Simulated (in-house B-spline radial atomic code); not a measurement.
**PBE hybrid excitations of Lv V (Lv4+)**

Method: PBE hybrid with 0.3 exact exchange. Computed with a B-spline radial code for spherical atoms: linear response of the closed shell [Rn] 5f14 6d10 7s2 with the functional's adiabatic kernel; scalar-relativistic (spin-free one-electron X2C), finite nucleus, no spin-orbit coupling, no double excitations, S, P, D and F terms only; shells from n = 5 respond. Only terms of natural parity with L up to 3 were computed.

The configuration is carried over from the isoelectronic series.

Spin-orbit coupling is strong here, so these LS terms don't match observed levels.

Command:
```bash
python run_td.py task.json out
```
Settings (radii: box in bohr, nucleus in fm):
```
Z                        116
electrons                112
configuration            [Rn] 5f14 6d10 7s2
hamiltonian              x2c
method                   pbeh
box_radius               19.1
exact_exchange_fraction  0.3
rms_radius               6.12259
intervals                70
```

Time taken, with all properties: 7.1 s on 1 thread of Arm Neoverse N1 (shared host).

The lowest states, in the order of their Tamm-Dancoff energies; the method's threshold (minus the highest occupied level) is 58.32 eV. Labels give the largest channel, * marks a mixed state, and oscillator strengths are full-response dipole values. Semilocal kernels can invert the small singlet-triplet splittings of Rydberg terms. Energies in eV:

```json
{"state": "7s → 7p 3P", "full response": "18.708", "Tamm-Dancoff": "18.796", "oscillator strength": "-"}
{"state": "7s → 7p 1P", "full response": "21.094", "Tamm-Dancoff": "21.325", "oscillator strength": "1.34"}
{"state": "6d → 7p 3P", "full response": "26.146", "Tamm-Dancoff": "26.192", "oscillator strength": "-"}
{"state": "6d → 7p 3F", "full response": "26.318", "Tamm-Dancoff": "26.371", "oscillator strength": "-"}
{"state": "6d → 7p 1F", "full response": "?", "Tamm-Dancoff": "?", "oscillator strength": "-"}
{"state": "6d → 7p 1P", "full response": "28.125", "Tamm-Dancoff": "28.298", "oscillator strength": "1.67"}
{"state": "7s → 8s 3S", "full response": "33.02", "Tamm-Dancoff": "33.02", "oscillator strength": "-"}
{"state": "7s → 8s 1S", "full response": "33.63", "Tamm-Dancoff": "33.66", "oscillator strength": "-"}
{"state": "7s → 7d 3D", "full response": "34.68", "Tamm-Dancoff": "34.68", "oscillator strength": "-"}
{"state": "7s → 7d 1D", "full response": "35.00", "Tamm-Dancoff": "35.00", "oscillator strength": "-"}
{"state": "7s → 6f 3F", "full response": "35.62", "Tamm-Dancoff": "35.65", "oscillator strength": "-"}
{"state": "7s → 6f 1F", "full response": "?", "Tamm-Dancoff": "?", "oscillator strength": "-"}
{"state": "7s → 8p 3P", "full response": "39.33", "Tamm-Dancoff": "39.34", "oscillator strength": "-"}
{"state": "7s → 8p 1P", "full response": "39.60", "Tamm-Dancoff": "39.61", "oscillator strength": "0.008"}
{"state": "6d → 8s 3D", "full response": "40.72", "Tamm-Dancoff": "40.73", "oscillator strength": "-"}
{"state": "6d → 8s 1D", "full response": "40.94", "Tamm-Dancoff": "40.95", "oscillator strength": "-"}
```

Problem. Where does 6d → 7p 1F lie?

Solution. At 26.980 eV in full response, 26.986 eV in Tamm-Dancoff.

Problem. Where does 7s → 6f 1F lie?

Solution. At 36.55 eV in full response, 36.57 eV in Tamm-Dancoff.

Problem. How large is the singlet-triplet splitting of 7s → 7p (P terms) in Tamm-Dancoff?

Solution. 2.53 eV, from the unrounded values.

Problem. What polarisabilities and dispersion coefficient does the method give?

Solution. Dipole 7.316 bohr³, quadrupole 15.5 bohr⁵, C6 56.36 hartree·bohr⁶ for two such species.
